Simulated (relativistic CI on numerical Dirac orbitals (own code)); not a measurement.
Sensitivity of the levels of Og49+ to α and to the nuclear radius

Computed by Dirac-Coulomb-Breit CI, separate exchange-only KLI orbitals for each configuration, derivatives by finite differences, unscaled Slater integrals, QED left out (own radial code, finite nucleus).

CI space (outside the closed core [Kr] 4d10 4f14): 5s2.5p6.5d, 5s2.5p6.5f, 5s2.5p5.5d2, 5s2.5p6.6s, 5s2.5p5.5d.5f, 5s.5p6.5d2, 5s2.5p6.6p. Double excitations out of closed p, d and f shells are left out; levels of such configurations are missing from the list, as are those of other unlisted configurations, and high levels can miss mixing partners.

With x = (α/α₀)² − 1 an excitation energy changes as ω = ω₀ + qx; K = 2q/ω₀ is the relative enhancement. Terms are leading LS components, so labels can repeat. The field-shift factor is F = δν/δ⟨r²⟩ for the transition from the lowest level.

Lowest level 5s2.5p6.5d 2D_3/2.

```
               Level  ω₀ (cm⁻¹)  q (cm⁻¹)  F (GHz/fm²)
   5s2.5p6.5d 2D_5/2     463637    473300          293
 5s2.5p5.5d2 4D°_3/2    1491161    114300          541
 5s2.5p5.5d2 4D°_1/2    1507571    128200          552
 5s2.5p5.5d2 4F°_5/2    1523098    118900          547
 5s2.5p5.5d2 2G°_7/2    1532411    113200          544
 5s2.5p5.5d2 2P°_3/2    1597205    121700          557
 5s2.5p5.5d2 4D°_5/2    1930922    585200          832
 5s2.5p5.5d2 4G°_9/2    1957867    585700          836
 5s2.5p5.5d2 4F°_7/2    1964480    589200          839
 5s2.5p5.5d2 4D°_3/2    1979950    592400          835
 5s2.5p5.5d2 4P°_5/2    1982792    590300          839
5s2.5p5.5d2 2H°_11/2    1993609    586100          843
 5s2.5p5.5d2 2G°_7/2    1996839    585900          840
```

At this charge energies of transitions that change n are usually good to better than 1 %, and those within a shell (Δn = 0) to a few per cent.

Task: Which transition from the lowest level has the largest |K|?

Result: 5s2.5p6.5d 2D_5/2 at 463637 cm⁻¹, K = 2.04.
